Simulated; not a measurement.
The numbers below are computed, except where a source is named.
Species: Th2+. Configuration: [Rn] 5f1 6d1 (the NIST ground configuration).

Level of theory: Dirac Kohn-Sham, LDA (Slater exchange, VWN5 correlation), spin-unpolarised, spherical densities, finite nucleus; open shells fill j = l - 1/2 first; Fermi nuclear charge, rms radius 5.7848 fm (a radial shooting solver on a logarithmic mesh with Libxc functionals).

Energy parts (hartree):
| part | energy |
|---|---|
| total | -26508.0674 |
| kinetic | 32043.9764 |
| electron-nucleus | -68006.4552 |
| Hartree | 9900.1284 |
| exchange-correlation | -445.7170 |

Orbitals (lengths in bohr, moments of r in powers of bohr; <r^-3> diverges for s and p1/2; r(max) is where P^2 peaks; r(90%) holds 90 % of the orbital's charge):
| orbital | occ. | eigenvalue (hartree) | <r^-3> | r(90%) | <1/r> | r(max) |
|---|---|---|---|---|---|---|
| 1s1/2 | 2 | -4027.417 | - | 0.0261 | 117.7 | 0.008460 |
| 2s1/2 | 2 | -746.3924 | - | 0.0924 | 29.63 | 0.05024 |
| 2p1/2 | 2 | -720.1033 | - | 0.0802 | 29.62 | 0.03602 |
| 2p3/2 | 4 | -594.0880 | 32600 | 0.0933 | 22.21 | 0.04470 |
| 3s1/2 | 2 | -187.2398 | - | 0.225 | 10.81 | 0.1417 |
| 3p1/2 | 2 | -175.1105 | - | 0.216 | 10.73 | 0.1312 |
| 3p3/2 | 4 | -146.2548 | 8005 | 0.241 | 8.771 | 0.1485 |
| 3d3/2 | 4 | -126.5530 | 1422 | 0.216 | 8.677 | 0.1143 |
| 3d5/2 | 6 | -120.6250 | 1108 | 0.223 | 8.273 | 0.1190 |
| 4s1/2 | 2 | -47.25068 | - | 0.476 | 4.630 | 0.3157 |
| 4p1/2 | 2 | -41.79542 | - | 0.479 | 4.525 | 0.3117 |
| 4p3/2 | 4 | -34.34958 | 2084 | 0.530 | 3.848 | 0.3457 |
| 4d3/2 | 4 | -25.52203 | 345.3 | 0.541 | 3.667 | 0.3338 |
| 4d5/2 | 6 | -24.14407 | 262.0 | 0.556 | 3.525 | 0.3437 |
| 4f5/2 | 6 | -12.55174 | 63.50 | 0.572 | 3.248 | 0.2938 |
| 4f7/2 | 8 | -12.20044 | 59.59 | 0.580 | 3.195 | 0.2982 |
| 5s1/2 | 2 | -10.64922 | - | 0.987 | 2.038 | 0.6608 |
| 5p1/2 | 2 | -8.56300 | - | 1.04 | 1.927 | 0.6814 |
| 5p3/2 | 4 | -6.84887 | 477.4 | 1.15 | 1.677 | 0.7540 |
| 5d3/2 | 4 | -3.78727 | 63.90 | 1.34 | 1.449 | 0.8228 |
| 5d5/2 | 6 | -3.53681 | 47.79 | 1.38 | 1.396 | 0.8473 |
| 6s1/2 | 2 | -2.04849 | - | 2.21 | 0.8549 | 1.422 |
| 6p1/2 | 2 | -1.45665 | - | 2.50 | 0.7548 | 1.558 |
| 6p3/2 | 4 | -1.17740 | 75.34 | 2.83 | 0.6546 | 1.753 |
| 7s1/2 | 0 | -0.53076 | - | 5.14 | 0.3492 | 3.330 |
| 6d3/2 | 1 | -0.52145 | 5.687 | 4.18 | 0.4491 | 2.376 |
| 5f5/2 | 1 | -0.51363 | 4.255 | 2.70 | 0.8212 | 1.165 |
| 6d5/2 | 0 | -0.49948 | 4.185 | 4.32 | 0.4323 | 2.466 |
| 5f7/2 | 0 | -0.49162 | 3.864 | 2.79 | 0.7987 | 1.189 |
| 7p1/2 | 0 | -0.39528 | - | 6.04 | 0.2976 | 3.885 |
| 7p3/2 | 0 | -0.34937 | 13.02 | 6.65 | 0.2690 | 4.328 |

The highest occupied level is 5f5/2 at -13.977 eV. The configuration is held as typed, so some empty levels lie below it. For comparison, the ionisation energy in NIST's Atomic Spectra Database is 18.32 eV (semi-empirical). In exact Kohn-Sham theory the highest level is minus the ionisation energy, but local and semilocal functionals leave it too shallow, through self-interaction and a potential that decays too fast; potentials with the right tail come closer. The electron density at the nucleus is 5.194e+06 e/bohr^3. Summed over all electrons, <r^2> = 62.54 bohr^2, which gives a Langevin (diamagnetic) susceptibility term of -49.5 x 10^-6 cm^3/mol. The density falls to 0.001 e/bohr^3 at r = 4.13 bohr.

Beside tabulated values, note that spin-unpolarised runs miss the spin-polarisation part of the exchange energy of open shells.

Time and hardware: the calculation behind this needed 0.23 s of wall time on one thread (processor not recorded).
